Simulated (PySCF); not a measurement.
**Spin-rotation constants: `C1(=C/C=O)/CCC(=S)C1`, C₇H₈OS**

Geometry:
| atom | x (Å) | y (Å) | z (Å) |
| --- | --- | --- | --- |
| O1 | 2.795 | 0.753 | 0.897 |
| C2 | 2.748 | -0.286 | 0.279 |
| C3 | 1.544 | -0.931 | -0.217 |
| C4 | 0.320 | -0.394 | -0.096 |
| C5 | 0.002 | 0.909 | 0.561 |
| C6 | -1.460 | 1.215 | 0.229 |
| C7 | -2.026 | -0.031 | -0.370 |
| S8 | -3.586 | -0.270 | -0.731 |
| C9 | -0.936 | -1.027 | -0.605 |
| H10 | 3.677 | -0.839 | 0.039 |
| H11 | 1.672 | -1.882 | -0.713 |
| H12 | 0.160 | 0.811 | 1.638 |
| H13 | 0.689 | 1.689 | 0.229 |
| H14 | -2.042 | 1.525 | 1.098 |
| H15 | -1.543 | 2.022 | -0.504 |
| H16 | -0.869 | -1.289 | -1.665 |
| H17 | -1.152 | -1.963 | -0.079 |

Method used: GIAO HF/pcSseg-1 magnetisability, rotational g tensor and spin-rotation constants, non-relativistic, gas phase (PySCF 2.14.0). Geometry: GFN2-xTB.

Give the nuclear spin-rotation constants along the inertial axes (H = +C I·J) beside the isotropic shieldings.

Rotational constants 4.7252, 0.6590, 0.5852 GHz. A star marks the isotopologue with that one atom substituted, in its own axes.
| atom | isotope | Caa (kHz) | Cbb (kHz) | Ccc (kHz) | mean (kHz) | σ (ppm) |
| --- | --- | --- | --- | --- | --- | --- |
| H10 | 1H | 0.182 | -0.010 | -0.050 | 0.041 | 22.7 |
| H11 | 1H | -0.477 | 0.068 | -0.074 | -0.161 | 25.9 |
| H12 | 1H | -0.428 | -0.055 | 0.000 | -0.161 | 28.9 |
| H13 | 1H | -0.258 | -0.040 | -0.026 | -0.108 | 28.2 |
| H14 | 1H | -0.491 | -0.013 | -0.029 | -0.178 | 28.7 |
| H15 | 1H | -0.572 | -0.043 | 0.004 | -0.204 | 29.0 |
| H16 | 1H | -0.534 | -0.019 | -0.016 | -0.190 | 28.1 |
| H17 | 1H | -0.536 | -0.030 | -0.006 | -0.191 | 28.1 |
| O1 | 17O* | -3.303 | -0.695 | -0.001 | -1.333 | -320.5 |
| C2 | 13C* | 2.595 | 0.288 | 0.120 | 1.001 | -1.8 |
| C3 | 13C* | 1.373 | 0.282 | 0.084 | 0.580 | 72.4 |
| C4 | 13C* | 2.315 | 0.332 | 0.091 | 0.913 | 9.9 |
| C5 | 13C* | 0.760 | 0.092 | 0.095 | 0.316 | 159.9 |
| C6 | 13C* | 0.835 | 0.105 | 0.112 | 0.351 | 145.5 |
| C7 | 13C* | 3.091 | 0.556 | 0.100 | 1.249 | -104.4 |
| S8 | 33S* | 4.969 | 0.445 | 0.078 | 1.831 | -282.3 |
| C9 | 13C* | 0.778 | 0.127 | 0.115 | 0.340 | 139.7 |

For the geometry as given, no vibrational averaging.

The PySCF run behind this (17 atoms in its input) needed 21 s on one thread of Arm Neoverse V2, with a peak memory of 0.88 GiB. The host was shared, so the time is rough.
